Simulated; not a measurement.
Reactions of C$_{2}$H$_{8}$SSi$_{2}$, SMILES `[SiH3][SiH2]CC=S`.

Program: an electronic-structure code. Geometries: PBE0-D4/def2-TZVP. ΔE: electronic, gas phase. CCSD(T)/CBS is the MP2 limit (def2-TZVPP, def2-QZVPP) plus CCSD(T) − MP2 in def2-TZVPP, frozen cores. This one scheme is used for every species. Elements past krypton have def2 core potentials. For Sn outer-core shells are correlated without core-valence functions, which leaves a few kJ/mol of doubt a bond. Each species was taken in one conformer, which may not be the lowest.

(1) Order these by ΔE at CCSD(T)/CBS, lowest first. (Best estimate.)
A. `[SiH3][SiH2]CC=S` + H₂S → `[SiH3][SiH2]CS` + `C=S`
B. `[SiH3][SiH2]CC=S` + H₂O → `OCC=S` + disilane
C. `[SiH3][SiH2]CC=S` → `[SiH3]CC=S` + `[SiH2]`
D. `[SiH3][SiH2]CC=S` + `CSS` → `CSS[SiH2][SiH3]` + `CC=S`
E. `[SiH3][SiH2]CC=S` + H₂O → `OC[SiH2][SiH3]` + `C=S`
F. `[SiH3][SiH2]CC=S` + `[CH3][AlH][OH]` → `[CH3][AlH][O][SiH2][SiH3]` + `CC=S`
G. `[SiH3][SiH2]CC=S` + `[CH3][AlH][SnH3]` → `[CH3][AlH][SnH2][SiH3]` + `[SiH3]CC=S`
H. `[SiH3][SiH2]CC=S` + `N[SiH2]CF` → `N[SiH2]C(F)[SiH3]` + `[SiH3]CC=S`

Largest T1 diagnostic: 0.016, for `C=S`.

Results:

(1) F (-97.8 kJ/mol), D (-58.4 kJ/mol), G (-31.4 kJ/mol), H (+14.6 kJ/mol), A (+47.8 kJ/mol), B (+86.5 kJ/mol), E (+110.0 kJ/mol), C (+240.4 kJ/mol).

Wall-clock times of runs on species here (3 to 14 atoms): PBE0-D4/def2-TZVPP single point (19 runs), 0.2 to 6.5 s each; CCSD(T)/def2-TZVPP single point (19 runs), 0.3 s to 18 min each. They ran on 2 to 4 threads of various Arm Neoverse and Intel Xeon processors (where recorded). Some hosts were shared, and the program was a development build.
